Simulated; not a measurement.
`B/N=C(/F)S` + `CN[SiH3]` → `BN(C)[SiH3]` + `N=C(F)S` at 400 K and 1 bar (ligand exchange at a B–N bond).

Computed with an electronic-structure code on PBE0-D4/def2-TZVP structures; ΔE is electronic, products minus reactants. CBS: MP2 limit from def2 TZ/QZ plus the TZ coupled-cluster correction, frozen cores. Each species was taken in one conformer, which may not be the lowest.

| species | CCSD(T)/CBS energy (Eh) | H − E (kJ/mol) | S (J/(mol·K)) |
| --- | --- | --- | --- |
| `B/N=C(/F)S` | -616.91068 | 144.3 | 356.0 |
| `CN[SiH3]` | -386.04948 | 233.7 | 327.3 |
| `BN(C)[SiH3]` | -411.47782 | 271.1 | 354.8 |
| `N=C(F)S` | -591.49692 | 108.4 | 307.8 |

H − E and S are ideal-gas, rigid-rotor, harmonic terms from PBE0-D4/def2-TZVP, for one conformer and one mirror image of each species. 1 Eh = 2625.50 kJ/mol, R = 8.31446 J/(mol·K).

Task: By hand: ΔE, ΔH, ΔS and ΔG.

Result: ΔE = (-411.47782) + (-591.49692) − (-616.91068) − (-386.04948) = -0.01458 Eh = -38.3 kJ/mol. Δ(H − E) = 271.1 + 108.4 − 144.3 − 233.7 = 1.5, so ΔH = -36.8 kJ/mol. ΔS = 354.8 + 307.8 − 356.0 − 327.3 = -20.7 J/(mol·K). ΔG = -36.8 − 400 × (-20.7)/1000 = -28.5 kJ/mol.

Task: By hand: the equilibrium constant, and the temperature at which ΔG would vanish if ΔH and ΔS stayed fixed.

Result: log₁₀ K = −ΔG/(RT ln 10) = 3.7. ΔG = 0 at ΔH/ΔS = 1778 K.

ΔH outweighs TΔS. A doubt of 5 kJ/mol in ΔE shifts log₁₀ K by 0.7 here. Other conformers and mirror images would add mixing entropy, several J/(mol·K) or more a flexible species. These are equilibria of isolated gas molecules and say nothing of rates. Largest T1 diagnostic: 0.015 (customary marks: 0.02 for closed shells, 0.045 for open ones).

Wall times of runs on species here (6 to 12 atoms): PBE0-D4/def2-TZVP relaxation (4 runs), 11 to 52 s each; PBE0-D4/def2-TZVP vibrational analysis (4 runs), 33 s to 3.8 min each. They ran on 2 threads of Arm Neoverse V2 (where recorded). Some hosts were shared, and the program was a development build.
